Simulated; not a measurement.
Coupled-cluster diagnostics for the cluster Na₆P⁻.

Geometry of the singlet (PBE-D4/def2-SVPD):

Cartesian coordinates in Å:
```
P -0.736 -0.627 0.164
Na -2.160 4.391 1.428
Na 0.392 1.656 0.964
Na 3.509 -3.189 -1.752
Na -2.799 1.033 0.447
Na 0.655 -0.881 -2.085
Na 1.138 -2.382 0.833
```

Correlated methods freeze 11 core orbitals; core or outer-core shells of Na are correlated, in sets that lack core-valence functions. The geometry of the singlet was relaxed on an unsound state (restricted singlet, unstable towards broken spin symmetry at other levels and untested here). Another isomer (singlet) lies 0.31 eV lower at PBE0-D4/def2-TZVPD; other spin states weren't run for this one.

Task: Estimate the CCSD(T) correlation energy, the shares of MP2 and (T), T1 and the reference's ⟨S²⟩ for: charge -1, singlet, own geometry in def2-SVPD; and the rough time on 4 threads of Intel Xeon Platinum 8488C on a shared host.

Result: 
```
                           state      basis  correlation (eV)  MP2 share (%)  (T) share (%)     T1  ⟨S²⟩ (pure)  wall time                  remarks
charge -1, singlet, own geometry  def2-SVPD            -7.270           85.0            6.7  0.013  0.00 (0.00)       41 s  restricted SCF unstable
```
Customary marks for T1 are 0.02 (closed shells), 0.045 (open shells) and about 0.05 (3d metals). T1 stays under 0.02 throughout.
